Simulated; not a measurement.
cubic cage (HSiO1.5)7(methylSiO1.5) (charge 0, multiplicity 1)

Method: PBE0-D3(BJ)/def2-SVP // PBE-D3(BJ)/def2-SVP.

The HOMO is -8.84 eV and the dipole moment comes out as 1.20 D. The LUMO comes out as 0.56 eV, the HOMO–LUMO gap is 9.39 eV and the total energy comes out as -3260.6180 Ha. The cost is about 6 core-minutes (a rough figure).

```xyz
31

Si     1.8679    -0.0001     1.3208
Si    -0.3898     2.2658     1.2850
Si    -2.6628     0.0292     1.3058
Si    -0.4191    -2.2365     1.3265
Si     1.8467    -0.0294    -1.8779
Si    -0.3934     2.2402    -1.9034
Si    -2.6639     0.0001    -1.8835
Si    -0.4225    -2.2693    -1.8622
O      0.9618     1.3667     1.6170
O      0.9411    -1.3461     1.6468
O      2.3079    -0.0211    -0.2864
O     -1.7571     1.3841     1.6219
O     -0.3942     2.7183    -0.3136
O     -1.7779    -1.3344     1.6429
O     -3.1267     0.0204    -0.2890
O     -0.4234    -2.7177    -0.2637
O      0.9604     1.3334    -2.2211
O      0.9403    -1.3838    -2.2010
O     -1.7575     1.3488    -2.2249
O     -1.7776    -1.3688    -2.1960
H     -0.3843     3.4830     2.1279
H     -3.8715     0.0450     2.1599
H     -0.4292    -3.4383     2.1912
H      3.0540    -0.0446    -2.7347
H     -0.3860     3.4404    -2.7696
H     -3.8722    -0.0001    -2.7382
H     -0.4312    -3.4855    -2.7058
C      3.3781     0.0000     2.3886
H      3.9800    -0.9120     2.2078
H      3.0951     0.0272     3.4592
H      4.0072     0.8850     2.1693
```
